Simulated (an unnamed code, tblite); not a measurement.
Cost and result up the ladder for cyclo-(Me2SnCH2)2 (C6H16Sn2) (24 atoms). Charge 0, multiplicity 1. Geometry: PBE-D4/def2-SVP.

```xyz
24

Sn    0.841    0.298   -1.297
C     1.072   -1.098   -2.954
C     1.922    2.155   -1.661
C    -1.255    0.596   -0.678
Sn   -0.842   -0.297    1.297
C    -1.917   -2.157    1.660
C    -1.078    1.097    2.955
C     1.255   -0.593    0.678
H     0.669   -0.654   -3.886
H     0.520   -2.032   -2.734
H     2.143   -1.340   -3.105
H     3.010    1.956   -1.730
H     1.740    2.863   -0.829
H     1.580    2.619   -2.607
H    -1.568    1.659   -0.636
H    -1.990    0.031   -1.285
H    -1.791   -2.836    0.794
H    -1.521   -2.656    2.567
H    -2.996   -1.955    1.803
H    -2.146    1.361    3.083
H    -0.704    0.643    3.893
H    -0.503    2.022    2.750
H     1.990   -0.026    1.285
H     1.569   -1.656    0.638
```

The unnamed code on 2 threads of AMD EPYC 7R13 on a shared host and a share (18 GiB) of an NVIDIA H100 80GB HBM3; xTB runs through tblite on one thread. Times are rough, summed over both states, and most runs start from the orbitals of an earlier one. PBE0-D4/def2-TZVP serves as the yardstick here, not as an exact answer. The other state is a doublet.

In the def2 sets Sn takes a core potential; there is no spin–orbit coupling. The xTB rows come from tblite. B3LYP takes the VWN-RPA correlation.

Raw xTB energies of ions are shifted by several eV.

```
                           level  functions  wall time
                        GFN2-xTB         58          –
                        GFN1-xTB         74          –
                PBE-D4/def2-TZVP        382       13 s
B3LYP-D4/def2-TZVP (with forces)        382       16 s
               PBE0-D4/def2-TZVP        382       19 s
```

**Question.** Estimate what each level gives for the vertical IE (eV).

**Answer.** 
| level | vertical IE (eV) | difference from PBE0-D4/def2-TZVP (eV) |
| --- | --- | --- |
| GFN2-xTB | 12.46 | 4.44 |
| GFN1-xTB | 13.26 | 5.24 |
| PBE-D4/def2-TZVP | 7.72 | -0.29 |
| B3LYP-D4/def2-TZVP (with forces) | 8.00 | -0.02 |
| PBE0-D4/def2-TZVP | 8.02 | 0.00 |

Wall times with 24 atoms in the input: PBE-D4/def2-TZVP single point in the unnamed code (2 runs), 4.7 to 8.5 s each on one NVIDIA H100 GPU, with 2 threads; B3LYP-D4/def2-TZVP single point in the unnamed code (2 runs), 4.1 to 12 s each on one NVIDIA H100 GPU, with 2 threads; PBE0-D4/def2-TZVP single point in the unnamed code (2 runs), 7.5 to 12 s each on one NVIDIA H100 GPU, with 2 threads. They ran on 2 threads of AMD EPYC 7R13, plus one NVIDIA H100 GPU. The times give a sense of scale, and aren't a controlled comparison. The machines and some GPUs were shared, so the times are rough. The unnamed code was a development build.
